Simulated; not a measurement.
Program: an electronic-structure code. Geometries: PBE0-D4/def2-TZVP. ΔE: electronic, gas phase. CBS: MP2 limit from def2 TZ/QZ plus the TZ coupled-cluster correction, frozen cores. DFT in def2-TZVPP. B3LYP here is the variant with VWN-RPA as its local correlation; programs differ in this. One conformer a species, not always the lowest.

Consider the redistribution: `CO[SiH](N)[SiH3]` + `C=NB[SiH3]` → `C=N[SiH](N)[SiH3]` + `COB[SiH3]`.

```csv
level,ΔE (kcal/mol),difference from CCSD(T)/CBS
B3LYP-D4,12.3,2.3
B2PLYP,10.7,0.7
PBE,13.7,3.7
r2SCAN,13.8,3.8
PBE0,12.1,2.1
B3LYP,11.8,1.8
HF/def2-TZVPP,5.9,-4.1
CCSD/def2-TZVPP,9.0,-1.0
SCS-MP2/def2-QZVPP,8.9,-1.1
CCSD/CBS(def2),9.5,-0.5
CCSD(T)/CBS,10.0,0
```

Largest T1 diagnostic among the species: 0.017.

In def2-TZVPP, CCSD(T) changes the Hartree–Fock value by +3.6 kcal/mol (the triples alone add +0.5 kcal/mol) and MP2 changes it by +3.8 kcal/mol. From PBE to PBE0 (25 % exact exchange), in def2-TZVPP and without D4, ΔE moves by −1.6 kcal/mol.

CCSD(T)/CBS has its own doubt, a few kJ/mol and more with outer-core shells, so smaller differences from it don't rank the levels.

Wall-clock times of runs on species here: PBE0-D4/def2-TZVP vibrational analysis (2 runs), 2 to 3.7 min each. They ran on 2 threads of Intel Xeon Platinum 8259CL or Intel Xeon Platinum 8488C. Shared hosts; development build.
